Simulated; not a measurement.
Values are calculated unless marked as measured or tabulated.
Species: Lv I. Configuration: [Rn] 5f14 6d10 7s2 7p4 (a chosen configuration; the ground configuration is not known).

Level of theory: Dirac Kohn-Sham, LDA (Slater exchange, VWN5 correlation), spin-unpolarised, spherical densities, finite nucleus; open shells fill j = l - 1/2 first; Fermi nuclear charge, rms radius 6.12 fm (estimated from 0.836 A^(1/3) + 0.57 fm) (a radial shooting solver on a logarithmic mesh with Libxc functionals).

Energy parts (hartree):
| part | energy |
|---|---|
| total | -52213.9527 |
| kinetic | 77826.9279 |
| electron-nucleus | -147657.1107 |
| Hartree | 18347.5411 |
| exchange-correlation | -731.3111 |

Orbitals (lengths in bohr, moments of r in powers of bohr):
orbital  occ.  eigenvalue (hartree)   <1/r>
1s1/2       2             -7747.797   204.2
2s1/2       2             -1602.936   55.54
2p1/2       2             -1569.291   56.97
2p3/2       4             -1080.411   30.00
3s1/2       2             -433.3172   19.21
3p1/2       2             -415.3390   19.45
3p3/2       4             -296.3933   12.28
3d3/2       4             -266.6763   12.18
3d5/2       6             -247.3331   11.21
4s1/2       2             -126.1803   8.114
4p1/2       2             -117.0298   8.097
4p3/2       4             -82.72521   5.666
4d3/2       4             -68.15644   5.502
4d5/2       6             -62.84977   5.151
4f5/2       6             -43.77244   4.945
4f7/2       8             -42.19213   4.815
5s1/2       2             -34.10875   3.758
5p1/2       2             -29.88041   3.674
5p3/2       4             -19.75449   2.731
5d3/2       4             -13.51517   2.534
5d5/2       6             -12.12231   2.388
5f5/2       6              -4.67063   2.045
5f7/2       8              -4.35659   1.991
6s1/2       2              -6.89185   1.701
6p1/2       2              -5.27275   1.599
6p3/2       4              -2.95833   1.198
6d3/2       4              -1.03527  0.9591
6d5/2       6              -0.82995  0.8897
7s1/2       2              -0.74557  0.6599
7p1/2       2              -0.36610  0.5472
7p3/2       2              -0.13989  0.3672

The highest occupied level is 7p3/2 at -3.807 eV. The density falls to 0.001 e/bohr^3 at r = 4.84 bohr. Summed over all electrons, <r^2> = 95.33 bohr^2, which gives a Langevin (diamagnetic) susceptibility term of -75.5 x 10^-6 cm^3/mol. The electron density at the nucleus is 5.027e+07 e/bohr^3.

Run time: the calculation behind this took 0.24 s (wall time) on one thread (processor not recorded).
